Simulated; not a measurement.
Cf LX, 39 electrons, occupied as [Kr] 4d3.

All-electron calculation, Dirac Kohn-Sham, BLYP, spin-unpolarised, spherical densities, finite nucleus; open shells fill j = l - 1/2 first; Fermi nuclear charge, rms radius 5.84 fm (estimated from 0.836 A^(1/3) + 0.57 fm). Program: a radial shooting solver on a logarithmic mesh with Libxc functionals.

Energy parts (eV):
part                       energy
total                  -824499.77
kinetic                1066163.95
electron-nucleus      -2029491.46
Hartree                 149756.56
exchange-correlation    -10928.82

Orbitals (lengths in bohr, moments of r in powers of bohr):
orbital  occ.  eigenvalue (eV)      <r>       <r^4>
1s1/2       2        -138497.3  0.01240   1.392e-07
2s1/2       2        -29231.81  0.05113  0.00001817
2p1/2       2        -28404.85  0.04097  0.00001014
2p3/2       4        -23131.84  0.05202  0.00002142
3s1/2       2        -9914.459   0.1321   0.0006130
3p1/2       2        -9540.625   0.1234   0.0005094
3p3/2       4        -8269.729   0.1422   0.0008556
3d3/2       4        -7695.297   0.1220   0.0005229
3d5/2       6        -7444.753   0.1274   0.0006030
4s1/2       2        -4641.862   0.2664    0.008968
4p1/2       2        -4472.991   0.2611    0.008572
4p3/2       4        -4048.340   0.2888     0.01261
4d3/2       3        -3793.661   0.2753     0.01106
4d5/2       0        -3709.177   0.2827     0.01218
5s1/2       0        -2678.515   0.4574     0.07388
5p1/2       0        -2596.260   0.4563     0.07454
5p3/2       0        -2411.598   0.4942      0.1015

The highest occupied level is 4d3/2 at -3793.7 eV. The density falls to 0.001 e/bohr^3 at r = 0.77 bohr. The electron density at the nucleus is 1.028e+07 e/bohr^3. For comparison, the ionisation energy in NIST's Atomic Spectra Database is 3828 eV (theoretical). In exact Kohn-Sham theory the highest level is minus the ionisation energy, but local and semilocal functionals leave it too shallow, through self-interaction and a potential that decays too fast; potentials with the right tail come closer. Summed over all electrons, <r^2> = 1.332 bohr^2, which gives a Langevin (diamagnetic) susceptibility term of -1.06 x 10^-6 cm^3/mol.

Beside tabulated values, note that spin-unpolarised runs miss the spin-polarisation part of the exchange energy of open shells.

Run time: the run behind this took 0.1 s of wall time on one thread (processor not recorded).
